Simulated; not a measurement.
The geometry has C3v symmetry (within 0.05 Å) and had no frequency check at the DFT level, so a distortion to lower symmetry isn't ruled out.

Species: B7P7H20 nanodot (charge 0, multiplicity 1).

Level of theory: PBE-D3(BJ)/def2-SVP run with an electronic-structure code. No frequencies were computed at this level.

Input:
```yaml
crystal:
  periodic: [false, false, false]
  atoms:
    - { symbol: P, position_ang: [-1.696817, 0.493035, 0.49303] }
    - { symbol: B, position_ang: [-0.600833, -0.60083, 1.679129] }
    - { symbol: B, position_ang: [-0.600758, 1.679123, -0.600767] }
    - { symbol: P, position_ang: [0.493018, -1.696823, 0.493026] }
    - { symbol: P, position_ang: [0.492936, 0.492934, -1.696841] }
    - { symbol: B, position_ang: [1.679115, -0.600774, -0.600771] }
    - { symbol: B, position_ang: [-2.883823, -0.580593, -0.580601] }
    - { symbol: P, position_ang: [-1.64701, -1.64699, -1.646961] }
    - { symbol: B, position_ang: [-0.580624, -2.883815, -0.580605] }
    - { symbol: B, position_ang: [-0.58068, -0.580668, -2.883867] }
    - { symbol: P, position_ang: [0.542542, 0.542532, 2.709754] }
    - { symbol: P, position_ang: [0.542573, 2.709787, 0.542605] }
    - { symbol: B, position_ang: [1.716054, 1.716033, 1.71608] }
    - { symbol: P, position_ang: [2.709793, 0.542544, 0.542602] }
    - { symbol: H, position_ang: [-2.401051, 1.36388, 1.363889] }
    - { symbol: H, position_ang: [-1.270483, -1.270474, 2.397973] }
    - { symbol: H, position_ang: [-1.270396, 2.397978, -1.270405] }
    - { symbol: H, position_ang: [1.363857, -2.401068, 1.363882] }
    - { symbol: H, position_ang: [1.363827, 1.363817, -2.401019] }
    - { symbol: H, position_ang: [2.397962, -1.270419, -1.270411] }
    - { symbol: H, position_ang: [-3.531621, 0.142714, -1.272846] }
    - { symbol: H, position_ang: [-3.531685, -1.2728, 0.142686] }
    - { symbol: H, position_ang: [-2.454012, -2.453982, -2.453967] }
    - { symbol: H, position_ang: [0.142674, -3.53162, -1.272853] }
    - { symbol: H, position_ang: [-1.272837, -3.531672, 0.142682] }
    - { symbol: H, position_ang: [0.142672, -1.272866, -3.531674] }
    - { symbol: H, position_ang: [-1.272871, 0.142691, -3.531671] }
    - { symbol: H, position_ang: [-0.152207, 1.314578, 3.641612] }
    - { symbol: H, position_ang: [1.314582, -0.152227, 3.641609] }
    - { symbol: H, position_ang: [-0.15205, 3.64182, 1.314542] }
    - { symbol: H, position_ang: [1.314789, 3.641409, -0.152266] }
    - { symbol: H, position_ang: [2.399917, 2.399888, 2.399961] }
    - { symbol: H, position_ang: [3.641821, -0.15209, 1.314536] }
    - { symbol: H, position_ang: [3.641423, 1.314751, -0.15227] }
basis:
  gaussian: { orbitals: def2-svp }
hamiltonian:
  xc: pbe
  dispersion: d3bj
relax:
  max_steps: 150
  f_tol: 0.02
scf:
  lower_state_search: "off"
```

Output:

```
Functional definition: PBE
these checks for a lower state are left out or cut short: stability, starts, cluster_reference, orbital_swaps, neighbouring_geometries, increment
3687 factors; their error is unknown
mean field evaluation 1: about -70005.5164 eV, gradient 7.2e1 eV
mean field evaluation 2: about -69886.9759 eV, gradient 1.7e2 eV
mean field evaluation 4: about -70023.5412 eV, gradient 9.6e0 eV
mean field evaluation 8: about -70023.9296 eV, gradient 2.2e-1 eV
mean field evaluation 16: about -70023.8532 eV, gradient 4.1e-4 eV
mean field -70023.85320883 eV, -2573.3291415522 hartree, gradient 3.2e-6 eV, S^2 0.000000; 0 other end points of the search recorded, 0 dependent functions left out
reference -70023.85326961 eV, -2573.3291437858 hartree; 80, 80 occupied and 244, 244 virtual orbitals, 3687 factors
relax step   1: F+E_penalty+E_count = -70025.90537440 eV  Δ(F+E_penalty+E_count) = +0.000e0 eV  max|allowed force component| = 5.446e-1 eV/Å  Δτ_max = 0.0000 Å  (21 SCF iters, accepted)
these checks for a lower state are left out or cut short: stability, starts, cluster_reference, orbital_swaps, neighbouring_geometries, increment
3687 factors; their error is unknown
mean field evaluation 32: about -70024.1875 eV, gradient 2.2e-6 eV
mean field -70024.18753152 eV, -2573.3414276843 hartree, gradient 2.2e-6 eV, S^2 0.000000; 0 other end points of the search recorded, 0 dependent functions left out
reference -70024.18759248 eV, -2573.3414299244 hartree; 80, 80 occupied and 244, 244 virtual orbitals, 3687 factors
relax step   2: F+E_penalty+E_count = -70026.21140442 eV  Δ(F+E_penalty+E_count) = -3.060e-1 eV  max|allowed force component| = 2.773e-1 eV/Å  Δτ_max = 0.0711 Å  (19 SCF iters, accepted)
these checks for a lower state are left out or cut short: stability, starts, cluster_reference, orbital_swaps, neighbouring_geometries, increment
3687 factors; their error is unknown
mean field -70024.25326394 eV, -2573.3438433062 hartree, gradient 2.3e-6 eV, S^2 0.000000; 0 other end points of the search recorded, 0 dependent functions left out
reference -70024.25332503 eV, -2573.3438455512 hartree; 80, 80 occupied and 244, 244 virtual orbitals, 3687 factors
relax step   3: F+E_penalty+E_count = -70026.26422020 eV  Δ(F+E_penalty+E_count) = -5.282e-2 eV  max|allowed force component| = 9.486e-2 eV/Å  Δτ_max = 0.0334 Å  (21 SCF iters, accepted)
these checks for a lower state are left out or cut short: stability, starts, cluster_reference, orbital_swaps, neighbouring_geometries, increment
3687 factors; their error is unknown
mean field -70024.25882400 eV, -2573.3440476345 hartree, gradient 2.3e-6 eV, S^2 0.000000; 0 other end points of the search recorded, 0 dependent functions left out
reference -70024.25888512 eV, -2573.3440498809 hartree; 80, 80 occupied and 244, 244 virtual orbitals, 3687 factors
relax step   4: F+E_penalty+E_count = -70026.26708061 eV  Δ(F+E_penalty+E_count) = -2.860e-3 eV  max|allowed force component| = 2.666e-2 eV/Å  Δτ_max = 0.0091 Å  (22 SCF iters, accepted)
these checks for a lower state are left out or cut short: stability, starts, cluster_reference, orbital_swaps, neighbouring_geometries, increment
3687 factors; their error is unknown
mean field -70024.25952352 eV, -2573.3440733413 hartree, gradient 2.9e-6 eV, S^2 0.000000; 0 other end points of the search recorded, 0 dependent functions left out
reference -70024.25958465 eV, -2573.3440755879 hartree; 80, 80 occupied and 244, 244 virtual orbitals, 3687 factors
relax step   5: F+E_penalty+E_count = -70026.26727035 eV  Δ(F+E_penalty+E_count) = -1.897e-4 eV  max|allowed force component| = 8.013e-3 eV/Å  Δτ_max = 0.0040 Å  (14 SCF iters, accepted)
Total energy: -70026.26733148 eV, -2573.4178589230 hartree
Atom 0 at    -1.717493     0.508049     0.507873 Å, force    -0.001126    -0.003560    -0.003506 eV/Å
Atom 1 at    -0.602011    -0.602008     1.696966 Å, force     0.004528     0.004528     0.007447 eV/Å
Atom 2 at    -0.602047     1.697202    -0.601962 Å, force     0.004476     0.007618     0.004501 eV/Å
Atom 3 at     0.508031    -1.717499     0.507869 Å, force    -0.003560    -0.001126    -0.003506 eV/Å
Atom 4 at     0.508087     0.508085    -1.717176 Å, force    -0.003558    -0.003558    -0.001019 eV/Å
Atom 5 at     1.697194    -0.602063    -0.601967 Å, force     0.007618     0.004476     0.004501 eV/Å
Atom 6 at    -2.905099    -0.595440    -0.595225 Å, force     0.002958     0.004030     0.004052 eV/Å
Atom 7 at    -1.682094    -1.682074    -1.682256 Å, force    -0.008013    -0.008013    -0.007736 eV/Å
Atom 8 at    -0.595472    -2.905091    -0.595229 Å, force     0.004030     0.002958     0.004052 eV/Å
Atom 9 at    -0.595090    -0.595077    -2.904931 Å, force     0.004073     0.004073     0.002859 eV/Å
Atom 10 at     0.546660     0.546649     2.756560 Å, force     0.003604     0.003604    -0.002500 eV/Å
Atom 11 at     0.546554     2.756895     0.546646 Å, force     0.003535    -0.002473     0.003507 eV/Å
Atom 12 at     1.725892     1.725871     1.725678 Å, force     0.001287     0.001287     0.001373 eV/Å
Atom 13 at     2.756901     0.546525     0.546643 Å, force    -0.002473     0.003535     0.003507 eV/Å
Atom 14 at    -2.479749     1.367058     1.367018 Å, force     0.001548     0.000863     0.000824 eV/Å
Atom 15 at    -1.291917    -1.291908     2.430142 Å, force    -0.002486    -0.002486    -0.004118 eV/Å
Atom 16 at    -1.291842     2.430256    -1.292102 Å, force    -0.002398    -0.004005    -0.002418 eV/Å
Atom 17 at     1.367034    -2.479766     1.367011 Å, force     0.000863     0.001548     0.000824 eV/Å
Atom 18 at     1.367169     1.367159    -2.479430 Å, force     0.000833     0.000833     0.001585 eV/Å
Atom 19 at     2.430240    -1.291865    -1.292108 Å, force    -0.004005    -0.002398    -0.002418 eV/Å
Atom 20 at    -3.553621     0.174994    -1.293294 Å, force    -0.000372    -0.002054    -0.002360 eV/Å
Atom 21 at    -3.552484    -1.293841     0.175879 Å, force    -0.000283    -0.002501    -0.002040 eV/Å
Atom 22 at    -2.506915    -2.506885    -2.507275 Å, force    -0.001102    -0.001102    -0.001105 eV/Å
Atom 23 at     0.174954    -3.553621    -1.293301 Å, force    -0.002054    -0.000372    -0.002360 eV/Å
Atom 24 at    -1.293878    -3.552471     0.175875 Å, force    -0.002501    -0.000283    -0.002040 eV/Å
Atom 25 at     0.175798    -1.293228    -3.552831 Å, force    -0.002004    -0.002355    -0.000396 eV/Å
Atom 26 at    -1.293232     0.175817    -3.552827 Å, force    -0.002355    -0.002004    -0.000396 eV/Å
Atom 27 at    -0.179754     1.366446     3.677420 Å, force    -0.000767    -0.000426     0.000630 eV/Å
Atom 28 at     1.366450    -0.179774     3.677417 Å, force    -0.000426    -0.000767     0.000630 eV/Å
Atom 29 at    -0.179709     3.677762     1.366575 Å, force    -0.000807     0.000612    -0.000431 eV/Å
Atom 30 at     1.366223     3.677762    -0.179898 Å, force    -0.000434     0.000684    -0.000768 eV/Å
Atom 31 at     2.429478     2.429448     2.429375 Å, force     0.000073     0.000073     0.000022 eV/Å
Atom 32 at     3.677763    -0.179749     1.366569 Å, force     0.000612    -0.000807    -0.000431 eV/Å
Atom 33 at     3.677777     1.366185    -0.179902 Å, force     0.000684    -0.000434    -0.000768 eV/Å
Dipole moment:     1.385558     1.385541     1.385325 e Å
Checks for a lower state left out: stability, starts, cluster_reference, orbital_swaps, neighbouring_geometries, increment
```

Cost: around 2.7 core-minutes (rough).
